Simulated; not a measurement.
Spin polarisation of the 6d6 shell in Hs. Start: [Rn] 5f14 6d(up 3, down 3) 7s2; electrons of 6d are moved from spin down to spin up, other shells keep equal spins. Method: scalar-relativistic Kohn-Sham, PBE, spin-polarised, spherical densities, point nucleus; computed with a radial shooting solver on a logarithmic mesh with Libxc functionals.

moment (Bohr magnetons)  E - E(0) (eV)  e(6d up) (eV)  e(6d down) (eV)  7s down minus up (eV)  5f down minus up (eV)  6p down minus up (eV)
0                                0.000         -5.122           -5.122                  0.000                  0.000                  0.000
1                               -0.131         -5.371           -4.845                  0.416                  0.100                  0.417
2                               -0.526         -5.591           -4.538                  0.836                  0.200                  0.834
3                               -1.184         -5.782           -4.198                  1.261                  0.301                  1.252
4                               -2.109         -5.943           -3.825                  1.692                  0.401                  1.671

At moment 4 the spin-polarisation energy is -2.109 eV and the 6d exchange splitting 2.118 eV, that is 0.529 eV per Bohr magneton; E = -I m^2/4 would give I = 0.527 eV.

Timing: 5 timed runs behind this needed 0.42 to 0.43 s of wall time each (median 0.43 s), on one thread (processor not recorded).
